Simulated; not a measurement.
Results of a calculation; reference values are marked as such.
Md LXIX, configuration [Ar] 3d10 4s2 4p3. Level of theory: Dirac Kohn-Sham, exchange-only PBE, spin-unpolarised, spherical densities, finite nucleus; open shells fill j = l - 1/2 first; Fermi nuclear charge, rms radius 5.89 fm (estimated from 0.836 A^(1/3) + 0.57 fm) (a radial shooting solver on a logarithmic mesh with Libxc functionals).

Unscreened Slater integrals over Kohn-Sham orbitals (cm^-1). Large and small components are both included.

| integral | value |
|---|---|
| F0(4p3/2,4p3/2) | 726290 |
| F2(4p3/2,4p3/2) | 371520 |
| F0(4p3/2,4p1/2) | 762550 |
| G2(4p3/2,4p1/2) | 356280 |
| F0(4p3/2,4s1/2) | 754470 |
| G1(4p3/2,4s1/2) | 483080 |
| F0(4p3/2,3d5/2) | 918480 |
| F2(4p3/2,3d5/2) | 273090 |
| G1(4p3/2,3d5/2) | 86461 |
| G3(4p3/2,3d5/2) | 88769 |
| F0(4p1/2,4p1/2) | 808800 |
| F0(4p1/2,4s1/2) | 797940 |
| G1(4p1/2,4s1/2) | 520190 |
| F0(4p1/2,3d5/2) | 1000100 |
| G3(4p1/2,3d5/2) | 105690 |
| F0(4s1/2,4s1/2) | 788540 |
| F0(4s1/2,3d5/2) | 976880 |
| G2(4s1/2,3d5/2) | 99983 |
| F0(3d5/2,3d5/2) | 1629200 |
| F2(3d5/2,3d5/2) | 839700 |
| F4(3d5/2,3d5/2) | 542560 |

The calculation behind this took 0.11 s of wall time on one thread (processor not recorded).
